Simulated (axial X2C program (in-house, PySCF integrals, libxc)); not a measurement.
# Worked dissociation energy of LiAt: CCSD, two-component

All values were computed with an axial X2C code built on PySCF integrals. Two-component (2c) means X2C with spin–orbit coupling and atomic mean-field two-electron Coulomb and Gaunt terms. Basis: At dyall-cv3z [12s14p10d5f1g], Li dyall-cv3z [7s8p2d] (cores contracted in-house); Gaussian nuclei, density fitting, unrestricted open shells. Masses: At 209.987 u, Li 7.016 u.

Molecular state: Ω = 0 (closed shell).

Correlated methods: 8 electrons correlated (number of frozen shells: At 5 s, 4 p, 3 d, 1 f; Li 1 s), 206 virtual spin orbitals or spinors in MP2, 80 natural virtuals in coupled cluster.

* E(At) (2M_J = 1): -22878.534049 hartree
* E(Li) (2M_J = 1): -7.433285 hartree
* E(LiAt) at Re: -22886.059818 hartree
* ωe: 441.8 cm⁻¹
* ωexe: 2.43 cm⁻¹

Work out De and D0.

De = -22878.534049 + (-7.433285) − (-22886.059818) = 0.09248 hartree = 2.517 eV. The zero-point energy is ωe/2 − ωexe/4 = 220 cm⁻¹ = 0.027 eV, so D0 = 2.489 eV.

The state is a single determinant with fixed occupations, the lowest that a limited PBE0 search found. The closed shell is kept restricted, so the energy runs too high when the bond is stretched far. Dissociation energies refer to the lowest single-determinant-based atoms at the same level and basis. CCSD ran in a truncated set of natural virtual spinors with an MP2 remainder; without triples it tends to underbind. With the outer-core shells frozen, correlated bond lengths of heavy atoms tend to come out a few hundredths of an ångström too long.

Each atomic determinant is the lowest at this level and need not be a pure J level. Totals compare only within one Hamiltonian and basis.

Cost: the calculation behind this (2 atoms in its input) took 20 s on one thread of Arm Neoverse N1. The host was shared with other jobs.
